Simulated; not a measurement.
Values are calculated unless marked as measured or tabulated.
Md, configuration [Rn] 5f12 7s2 7p1 (not the ground configuration). Level of theory: Dirac Kohn-Sham, PBE, spin-unpolarised, spherical densities, finite nucleus; open shells are shared between the two j in proportion to 2j + 1; Fermi nuclear charge, rms radius 5.89 fm (estimated from 0.836 A^(1/3) + 0.57 fm) (a radial shooting solver on a logarithmic mesh with Libxc functionals).

Radial electron density D(r) = 4 pi r^2 rho(r):

r (bohr)  D(r) (e/bohr)
0.001349          54.49
0.001596          65.20
0.001888          77.27
0.002233          90.56
0.002642          104.8
0.003125          119.3
0.003697          133.6
0.004373          146.5
0.005132          156.6
0.006071          163.8
0.007182          166.5
0.008496          164.7
0.01005           158.9
0.01189           151.4
0.01406           145.1
0.01664           144.0
0.01968           150.6
0.02309           164.1
0.02732           182.0
0.03232           196.3
0.03823           199.5
0.04522           189.4
0.05349           172.8
0.06328           163.3
0.07485           170.6
0.08855           189.0
0.1039            198.6
0.1229            184.4
0.1454            152.7
0.172             130.9
0.2035            135.4
0.2407            148.7
0.2847            140.2
0.3368            105.9
0.3984            70.99
0.4676            55.59
0.5531            53.42
0.6543            50.49
0.774             41.56
0.9156            31.11
1.083             22.73
1.281             16.22
1.516             10.72
1.793             6.335
2.104             3.565
2.489             2.018
2.944             1.334
3.483            0.9909
4.12             0.7177
4.873            0.4655
5.765            0.2662
6.819            0.1358
8.067           0.06203
9.467           0.02591
11.2           0.008604
13.25          0.002218
15.67         0.0004211

D(r) has 4 maxima, at r = 0.00730, 0.0364, 0.104, 0.251 bohr, and minima at 0.0157, 0.0643, 0.180 bohr, inside which lie 2.13, 10.76, 30.25 electrons.

Cost: the calculation behind this took 0.21 s on one thread of Arm Neoverse V2. The host was shared with other jobs.
